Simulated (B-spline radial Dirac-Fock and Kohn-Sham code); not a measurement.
The N6-O45O45 Auger spectrum of Pu²⁺

System: Pu²⁺ in the configuration [Rn] 5f6.

Input file task.json (cfg lists n, l and occupation; rrms is the nuclear radius in fm):

```json
{"items": [{
  "Z": 94,
  "q": 2,
  "cfg": [[1, 0, 2], [2, 0, 2], [2, 1, 6], [3, 0, 2], [3, 1, 6], [3, 2, 10], [4, 0, 2], [4, 1, 6], [4, 2, 10], [4, 3, 14], [5, 0, 2], [5, 1, 6], [5, 2, 10], [5, 3, 6], [6, 0, 2], [6, 1, 6]],
  "A": 244,
  "rrms": 5.8948,
  "do": ["binding", "quiet", "double"]
}]}
```

Command: `python xray_run.py task.json out`

Calculated with a radial atomic solver, using Dirac-Fock ΔSCF + Breit + QED. The two-hole levels come from diagonalising the Coulomb interaction among the jj configurations; intensities are independent-particle Coulomb rates. Kinetic energies are from the vacuum level. No correlation. Open outer shells are spectators and are not coupled to the holes.

| kinetic energy (eV) | J | leading jj holes (weight) | leading LS term (weight) | intensity (%) |
| --- | --- | --- | --- | --- |
| 162.8 | 0 | O4O4 (0.96) | ¹S0 (0.59) | 12.2 |
| 168.4 | 2 | O4O4 (0.98) | ³F2 (0.54) | 21.6 |
| 175.5 | 4 | O4O5 (0.98) | ¹G4 (0.89) | 41.3 |
| 176.0 | 1 | O4O5 (1.00) | ³P1 (1.00) | 3.0 |
| 176.9 | 2 | O4O5 (0.98) | ³P2 (0.51) | 5.2 |
| 178.9 | 3 | O4O5 (1.00) | ³F3 (1.00) | 7.8 |
| 181.9 | 0 | O5O5 (0.96) | ³P0 (0.59) | 0.6 |
| 185.9 | 2 | O5O5 (1.00) | ¹D2 (0.49) | 5.2 |
| 187.9 | 4 | O5O5 (0.98) | ³F4 (0.89) | 3.1 |

The strongest line, by its leading LS label ¹G4, lies at 175.5 eV. The mean weight of the leading component is 0.98 in jj and 0.72 in LS coupling, so jj labels describe these levels better.
